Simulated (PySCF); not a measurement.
Species: C3H6ClGeN.
SMILES: `[Cl][Ge@H]([C]#CC)[NH2]`

The closed-shell SCF was solved with PySCF and density fitting under several settings on one GFN2-xTB geometry (grid level 2 and gas phase unless stated).

```tsv
settings	basis functions	SCF cycles	E (Eh)	HOMO (eV)	LUMO (eV)	dipole (D)
PBE0/pcSseg-1	163	13	-2709.0055	-7.48	-0.10	3.39
PBE0/def2-SVPD	193	12	-2708.7519	-7.56	-0.28	3.28
```

Problem. Estimate the rows for these settings: (1) wB97X/pcSseg-1; (2) B3LYP/def2-SVPD, start guess atom.

Solution. 
```csv
settings,basis functions,SCF cycles,E (Eh),HOMO (eV),LUMO (eV),dipole (D)
wB97X/pcSseg-1,163,12,-2709.6299,-9.93,1.98,3.44
"B3LYP/def2-SVPD, start guess atom",193,11,-2709.4323,-7.31,-0.50,3.23
```

Problem. Over all rows, what range does the HOMO–LUMO gap span?

Solution. From 6.81 eV (B3LYP/def2-SVPD, start guess atom) to 11.91 eV (wB97X/pcSseg-1). The functional of the narrowest has 20 % exact exchange, that of the widest range-separated exact exchange.

Problem. And the dipole moment?

Solution. From 3.23 D (B3LYP/def2-SVPD, start guess atom) to 3.44 D (wB97X/pcSseg-1); the largest is 1.07 times the smallest, and the median is 3.33 D.

Problem. Compare two rows with the functional PBE0: PBE0/pcSseg-1 and PBE0/def2-SVPD. Which energy is lower, and by how much?

Solution. PBE0/pcSseg-1 (163 functions) lies 0.2536 Eh or 159 kcal/mol below PBE0/def2-SVPD (193 functions). The smaller set gives the lower energy; the two sets aren't nested, so the variational bound doesn't order them by size.

Whole jobs, the steps after the SCF included, on one thread of an Intel Xeon Platinum 8488C (shared host):

```
                         settings                                                                                    work after the SCF  wall time  peak memory
                    PBE0/pcSseg-1                            shieldings, charges and field gradients, density and orbital grids written       31 s     0.73 GiB
                   PBE0/def2-SVPD  6 singlets by full TDDFT, 2 Tamm–Dancoff triplets, polarisability, density and orbital grids written       41 s     0.82 GiB
                   wB97X/pcSseg-1                                                               shieldings, charges and field gradients       38 s     0.91 GiB
B3LYP/def2-SVPD, start guess atom                                     3 singlets by full TDDFT, 2 Tamm–Dancoff triplets, polarisability       35 s     0.83 GiB
```

Cycle counts include a coarse-grid stage where the run had one.

Shape of the structure used: `[CH3:1][C:2]#[C:3][Ge@H:4]([NH2:5])[Cl:6]`: H–N5–Ge4–C3 -75°, H–N5–Ge4–C3 57°.

One conformer stands for the species.
